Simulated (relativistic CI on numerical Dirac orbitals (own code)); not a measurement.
Sensitivity of the levels of Ts62+ to α and to the nuclear radius

Method of calculation: Dirac-Coulomb-Breit CI, KLI orbitals optimised for each configuration, derivatives by finite differences, unscaled Slater integrals, QED left out (own radial code, finite nucleus).

Configuration list (outside the closed core [Ar] 3d10 4p6 4d10): 4s2.4f9, 4s.4f10, 4f11, 4f10.5s, 4f9.5s2. Levels of other configurations are missing.

With x = (α/α₀)² − 1 an excitation energy changes as ω = ω₀ + qx; K = 2q/ω₀ is the relative enhancement. Terms are leading LS components, so labels can repeat. The field-shift factor is F = δν/δ⟨r²⟩ for the transition from the lowest level.

Lowest level 4s2.4f9 4I°_15/2.

```tsv
Level	ω₀ (cm⁻¹)	q (cm⁻¹)	F (GHz/fm²)
4s2.4f9 4F°_9/2	49970	5533	6.45
4s2.4f9 4G°_11/2	70686	9897	11
4s2.4f9 2P°_3/2	88853	7571	10.8
4s2.4f9 2D°_5/2	156097	17070	22.4
4s2.4f9 2F°_7/2	189244	31860	32.2
4s2.4f9 6H°_13/2	384128	384200	219
4s2.4f9 6H°_15/2	390449	371500	214
4s2.4f9 6F°_11/2	419486	388500	224
4s2.4f9 4F°_7/2	426143	386300	223
4s2.4f9 4K°_17/2	429923	365700	217
4s2.4f9 6F°_9/2	431728	388600	225
4s2.4f9 4M°_21/2	434604	358300	216
4s2.4f9 4L°_19/2	439050	361700	217
4s2.4f9 4D°_1/2	451466	387900	226
4s2.4f9 4D°_5/2	460183	389400	228
4s2.4f9 4H°_13/2	475851	374900	225
4s2.4f9 2I°_11/2	483116	377200	226
4s2.4f9 2H°_9/2	487940	380700	228
4s2.4f9 2K°_15/2	497838	369100	226
4s2.4f9 4G°_5/2	502607	395000	235
4s2.4f9 4P°_3/2	504546	385200	231
4s2.4f9 2H°_9/2	512493	376900	229
4s2.4f9 2F°_7/2	514872	378600	230
```

At this charge energies of transitions that change n are usually good to better than 1 %, and those within a shell (Δn = 0) to a few per cent.

Task: Which transition from the lowest level has the largest |K|?

Result: 4s2.4f9 6H°_13/2 at 384128 cm⁻¹, K = 2.
